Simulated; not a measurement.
Reaction (ligand exchange at the Al–C bond): `[AlH2][CH2][CH2][GeH3]` + `CCNC` → `CC[N](C)[AlH2]` + `C[CH2][GeH3]`

Computed with an electronic-structure code on PBE0-D4/def2-TZVP structures; ΔE is electronic, products minus reactants. CCSD(T)/CBS is the MP2 limit (def2-TZVPP, def2-QZVPP) plus CCSD(T) − MP2 in def2-TZVPP, frozen cores. DFT in def2-TZVPP. B3LYP here is the variant with VWN-RPA as its local correlation; programs differ in this. For Ge outer-core shells are correlated without core-valence functions, which leaves a few kJ/mol of doubt a bond. Scalar relativity is left out up to krypton. Each species was taken in one conformer, which may not be the lowest.

```
             level  ΔE (kJ/mol)  difference from CCSD(T)/CBS
         r2SCAN-D4       -110.3                         -1.9
           ωB97X-V       -106.2                          2.2
           ωB97M-V       -106.6                          1.8
            B2PLYP       -109.0                         -0.6
            r2SCAN       -109.5                         -1.1
              PBE0       -101.3                          7.1
             B3LYP       -104.7                          3.7
     HF/def2-TZVPP       -101.1                          7.3
SCS-MP2/def2-TZVPP       -111.9                         -3.5
CCSD(T)/def2-TZVPP       -110.3                         -1.9
       CCSD(T)/CBS       -108.4                            0
```

Largest T1 diagnostic among the species: 0.012.

In def2-TZVPP, CCSD(T) changes the Hartree–Fock value by −9.2 kJ/mol (the triples alone add −1.8 kJ/mol) and MP2 changes it by −12.0 kJ/mol. The D4 term adds −5.1 kJ/mol with B3LYP and −2.7 kJ/mol with PBE0; it sums over pairs of atoms, weighted by their polarisabilities, and B3LYP, whose exchange is more repulsive, gets the larger term.

CCSD(T)/CBS has its own doubt, a few kJ/mol and more with outer-core shells, so smaller differences from it don't rank the levels.

Wall times of runs on species here (11 to 15 atoms): PBE0-D4/def2-TZVPP single point (4 runs), 1.9 to 4.5 s each; wB97X-V/def2-TZVPP single point (4 runs), 5.5 to 12 s each; wB97M-V/def2-TZVPP single point (4 runs), 8 to 16 s each; PBE0-D4/def2-TZVP relaxation (4 runs), 13 to 60 s each; MP2/def2-QZVPP single point (3 runs), 25 to 35 s each; CCSD(T)/def2-TZVPP single point (4 runs), 76 s to 8.3 min each. They ran on 4 threads of Arm Neoverse V1 or Arm Neoverse V2 (where recorded). Some hosts were shared with other jobs. The program was a development build.
